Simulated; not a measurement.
Computed order of ionisation of zirconium. At each step one electron was removed from each of the four highest sub-shells of the ion before, moves of one valence electron (up to charge 6) and the configuration listed by NIST were tried, and the lowest configuration was kept. Calculated with a radial shooting solver on a logarithmic mesh with Libxc functionals: scalar-relativistic Kohn-Sham, BLYP, spin-polarised, spherical densities, finite nucleus; Fermi nuclear charge, rms radius of each element as measured or else 0.836 A^(1/3) + 0.57 fm. Open shells are filled with parallel spins first.

Zr: lowest configuration found [Kr] 4d2 5s2; NIST configuration same; margin to the next tried (eV) 0.279; IE (eV) 6.569; NIST IE (eV) 6.634; kind exp.
Zr+: lowest configuration found [Kr] 4d2 5s1; NIST configuration same; margin to the next tried (eV) 1.266; IE (eV) 13.398; NIST IE (eV) 13.130; kind exp.
Zr2+: lowest configuration found [Kr] 4d2; NIST configuration same; margin to the next tried (eV) 1.696; IE (eV) 23.007; NIST IE (eV) 23.170; kind semi-emp.
Zr3+: lowest configuration found [Kr] 4d1; NIST configuration same; margin to the next tried (eV) 4.202; IE (eV) 34.342; NIST IE (eV) 34.418; kind exp.
Zr4+: lowest configuration found [Kr]; NIST configuration same; margin to the next tried (eV) 31.527; IE (eV) 80.439; NIST IE (eV) 80.35; kind semi-emp.
Zr5+: lowest configuration found [Ar] 3d10 4s2 4p5; NIST configuration same; margin to the next tried (eV) 23.431; IE (eV) 96.483; NIST IE (eV) 96.38; kind semi-emp.
Zr6+: lowest configuration found [Ar] 3d10 4s2 4p4; NIST configuration same; margin to the next tried (eV) 24.056; IE (eV) 112.94; NIST IE (eV) 112; kind theory
Zr7+: lowest configuration found [Ar] 3d10 4s2 4p3; NIST configuration same; margin to the next tried (eV) 24.674; IE (eV) 134.69; NIST IE (eV) 133.7; kind semi-emp.
Zr8+: lowest configuration found [Ar] 3d10 4s2 4p2; NIST configuration same; margin to the next tried (eV) 20.387; IE (eV) 152.84; NIST IE (eV) 153; kind theory
Zr9+: lowest configuration found [Ar] 3d10 4s2 4p1; NIST configuration same; margin to the next tried (eV) 22.096; IE (eV) 171.14; NIST IE (eV) 172.02; kind semi-emp.
Zr10+: lowest configuration found [Ar] 3d10 4s2; NIST configuration same; margin to the next tried (eV) 24.215; IE (eV) 216.38; NIST IE (eV) 214.9; kind semi-emp.
Zr11+: lowest configuration found [Ar] 3d10 4s1; NIST configuration same; margin to the next tried (eV) 156.37; IE (eV) 238.82; NIST IE (eV) 236.25; kind exp.
Zr12+: lowest configuration found [Ar] 3d10; NIST configuration same; margin to the next tried (eV) 160.57; IE (eV) 427.27; NIST IE (eV) 426; kind theory
Zr13+: lowest configuration found [Ar] 3d9; NIST configuration same; margin to the next tried (eV) 142.05; IE (eV) 474.19; NIST IE (eV) 470; kind theory

Reference values: NIST Atomic Spectra Database (exp. = measured, semi-emp. = semi-empirical, theory = theoretical value adopted there). Open shells are spherical and high-spin; term and fine-structure splittings are not resolved.

Time and hardware: 15 timed runs behind this needed 0.1 to 2.5 s of wall time each (median 0.14 s), on one thread (processor not recorded).
